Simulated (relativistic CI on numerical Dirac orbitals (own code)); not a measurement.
Judd-Ofelt analysis for Cm⁶⁺

Calculated at this level of theory: Dirac-Coulomb-Breit CI, orbitals from a KLI potential per configuration, model QED (radiative potential, 1s self-energy scaled to tabulated hydrogen-like ionisation energies), valence Slater integrals scaled by 0.85 (own radial code, finite nucleus).

Configuration 5f4 alone, in intermediate coupling. Take Ω₂ = 1.95, Ω₄ = 5.6, Ω₆ = 1.97 (10⁻²⁰ cm²) and refractive index n = 1.68 as given. A_ED = 64π⁴e²ν³ n(n² + 2)²/[27h(2J + 1)] Σ Ω_λ |U^λ|², in Gaussian units with ν in cm⁻¹, and A_MD is n³ times the free-ion magnetic-dipole rate; a dash marks a rate that is forbidden or under 2 % of the level's free-ion decay.

Emitting level 5I_6 at 12672 cm⁻¹ (radiative decay alone: multiphonon quenching in a host is left out, and the level can lie too high or too low):

| To | ν (cm⁻¹) | U² squared | U⁴ squared | U⁶ squared | Free-ion A(M1) (s⁻¹) |
| --- | --- | --- | --- | --- | --- |
| 5I_4 | 12672 | 0.0193 | 0.0561 | 0.7153 | - |
| 5I_5 | 5641 | 0.0343 | 0.0963 | 0.4917 | 11.2 |

Question: Give the rates, branching ratios and the radiative lifetime.

Answer: The rates are:

| To | λ (nm) | A_ED (s⁻¹) | A_MD (s⁻¹) | β (%) |
| --- | --- | --- | --- | --- |
| 5I_4 | 789 | 866 | 0 | 87.7 |
| 5I_5 | 1773 | 68.3 | 52.9 | 12.3 |

τ_rad = 1.01e-03 s. Computed level positions enter as ν³, so measured ones would change the rates. For the strongest line (789 nm) and an assumed effective width Δλ = 19 nm (300 cm⁻¹), the Füchtbauer-Ladenburg formula σ = λ⁴A/(8πcn²Δλ) gives a peak emission cross-section of 0.85 × 10⁻²⁰ cm².

Run time: the run behind this took 0.38 s (wall time) on one thread (processor not recorded).
